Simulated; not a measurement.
Valence configurations of neutral thorium (all share [Rn]). Method: scalar-relativistic Kohn-Sham, PBE, spin-polarised, spherical densities, finite nucleus; open shells are filled with parallel spins first (spin-orbit coupling, left out, can overturn this in heavy ions); Fermi nuclear charge, rms radius 5.7848 fm; computed with a radial shooting solver on a logarithmic mesh with Libxc functionals. Energies are relative to 6d2 7s2; eigenvalues in eV for spin up.

valence,E (eV),moment (Bohr magnetons),e(5f),e(6d),e(7p),e(7s)
6d2 7s2,0.000,2,-,-3.458,-,-4.699
6d3 7s1,0.162,4,-,-3.018,-,-4.491
5f0.5 6d2 7s1.5,0.283,3,-2.197,-2.873,-,-4.437
5f0.5 6d2.5 7s1,0.434,4,-1.709,-2.676,-,-4.334
6d4,1.686,4,-,-2.490,-,-
6d2 7s1 7p1,2.252,4,-,-4.567,-2.130,-5.697
6d1 7s2 7p1,2.405,2,-,-5.017,-2.286,-5.911
5f2.5 6d0.5 7s1,4.338,4,-0.123,-2.691,-,-4.643

NIST lists [Rn] 6d2 7s2 as the ground configuration; this level of theory agrees among the configurations tried. The energies are those of spherical high-spin densities, not of single terms. No valid solution was reached for [Rn] 5f2 7s2; [Rn] 5f2 6d0.5 7s1.5.

Cost: 10 timed runs behind this (2 unconverged or failed) lasted 0.32 to 3.7 s of wall time each (median 0.34 s), on one thread (processor not recorded).
